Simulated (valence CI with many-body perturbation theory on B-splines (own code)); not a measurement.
Values are calculated unless marked as measured or tabulated.
Basis-set convergence for Cf LXXXIV

Method: relativistic CI+MBPT: five valence electrons over a frozen Dirac-Fock core [Ne], a basis of 9 s, 9 p, 8 d, 6 f, 3 g, 1 h functions for each j, with the one-electron correlation potential Σ1, the two-electron term Σ2, the three-electron term Σ3, Breit, model QED; selected CI, second order for the rest, scaled by the run's own slope (own B-spline code, finite nucleus).

No measured spectrum was set against this ion. As an estimate, large intervals hold to a few tenths of a per cent, small ones and those within an open d or f shell to about a per cent. Among the levels kept, up to 1200 cm⁻¹ of a level comes from second order outside the variational space, and about a tenth of that is noise between levels of different J, which matters for small intervals.

The reference run has the lowest level (3s^2 3p1/2^2 3p3/2) J=3/2 and an ionisation energy of 11826.6 eV. Its largest variational space holds 20000 state functions.

Levels are named by their leading jj configuration (3d3/2^4 stands for four electrons in 3d with j = 3/2), which in mixed levels can hold well under half, so a name can repeat and another be missing. Letters in brackets count levels of one name in rising energy.

Changed runs:
A. basis 6 s, 6 p, 5 d, 3 f, 1 g
B. basis 5 s, 5 p, 4 d, 2 f

Excitation energies of the reference run in cm⁻¹, and shifts in cm⁻¹:

```csv
Level,Reference,A,B
(3s^2 3p1/2^2 3d3/2) J=3/2,2671270,+274,+704
(3s^2 3p1/2^2 3d5/2) J=5/2,5226490,+422,+1088
(3s^2 3p1/2 3p3/2^2) J=3/2,11415500,-116,-493
(3s^2 3p1/2 3p3/2^2) J=5/2,11537700,+62,+73
(3s^2 3p1/2 3p3/2^2) J=1/2,11721500,+29,+169
(3s 3p1/2^2 3p3/2^2) J=5/2,13681500,-181,-606
(3s^2 3p1/2 3p3/2 3d3/2) J=3/2 [a],13932300,-50,-352
(3s 3p1/2^2 3p3/2^2) J=1/2,14017900,-86,-226
(3s^2 3p1/2 3p3/2 3d3/2) J=5/2 [a],14038100,+162,+142
(3s^2 3p1/2 3p3/2 3d3/2) J=1/2 [a],14094100,+34,-82
(3s^2 3p1/2 3p3/2 3d3/2) J=3/2 [b],14114900,+108,+122
(3s^2 3p1/2 3p3/2 3d3/2) J=7/2,14169000,+409,+1019
Ionisation energy (eV),11826.6,-0.038,-0.16
```

Cost: 3 timed runs behind this took 14 to 28 s of wall time each, on one thread of Arm Neoverse V2. The hosts were shared with other jobs, which can slow a run.
